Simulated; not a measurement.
Values are calculated unless marked as measured or tabulated.
Numerical settings for the fermium ion Fm3+, [Rn] 5f11. Code: a radial shooting solver on a logarithmic mesh with Libxc functionals. Model: Dirac Kohn-Sham, PBE, spin-unpolarised, spherical densities, finite nucleus; open shells are shared between the two j in proportion to 2j + 1; Fermi nuclear charge, rms radius 5.89 fm (estimated from 0.836 A^(1/3) + 0.57 fm). The defaults (mesh step 0.008 in ln r, mesh end at 40 bohr or more with all orbitals vanishing there, Anderson mixing 0.5 over 9 steps, residual threshold near 1e-9 with the energy settled to 1e-9 hartree or 1e-11 of itself, here a cap of 75 iterations) give E = -34879.458 hartree and 5f7/2 at -33.616 eV in 15 iterations. Run on one thread of a shared host, so times are rough (Arm Neoverse N1): 0.26 s of CPU time, 0.26 s wall, 15 iterations on 2259 mesh points. Changes against that run (0 stands for a change within the tolerance of the run):

| setting | iterations | converged | E (mhartree) | e(5f7/2) (meV) | CPU (s) |
|---|---|---|---|---|---|
| mesh step in ln r 0.05 | 15 | yes | +0.63 | -0.11 | 0.07 |
| mesh step in ln r 0.003 | 16 | yes | 0 | 0 | 0.67 |
| mesh step in ln r 0.02 | 15 | yes | +0.0033 | 0 | 0.12 |
| mesh end (bohr) 5 | 15 | yes | +1.69 | +57.6 | 0.24 |
| mesh end (bohr) 2 | 13 | level above zero | +9.18e+03 | +3.79e+04 | 0.17 |
| residual threshold 1e-13 | 45 | yes | 0 | 0 | 0.47 |
| residual threshold 0.001 | 9 | yes | +0.00875 | -47.7 | 0.19 |
| mixing 1.5 | 15 | yes | 0 | 0 | 0.26 |
| linear mixing, mixing 0.8 | 75 | no | +1.74e+04 | -1.03e+05 | 1.8 |
| linear mixing, mixing 0.5 | 30 | yes | 0 | 0 | 0.4 |
| mixing history 20 | 22 | yes | 0 | 0 | 0.34 |
| iteration cap 3 | 3 | no | +312 | +1.69e+03 | 0.07 |

Settled on a wrong energy, with an occupied level pushed above zero by the early mesh end: mesh end (bohr) 2 (+9.18 hartree). Apart from these: settings that end as converged yet miss the energy by more than 1 mhartree: mesh end (bohr) 5 (+0.00169 hartree). A mesh that ends early acts as a hard wall.
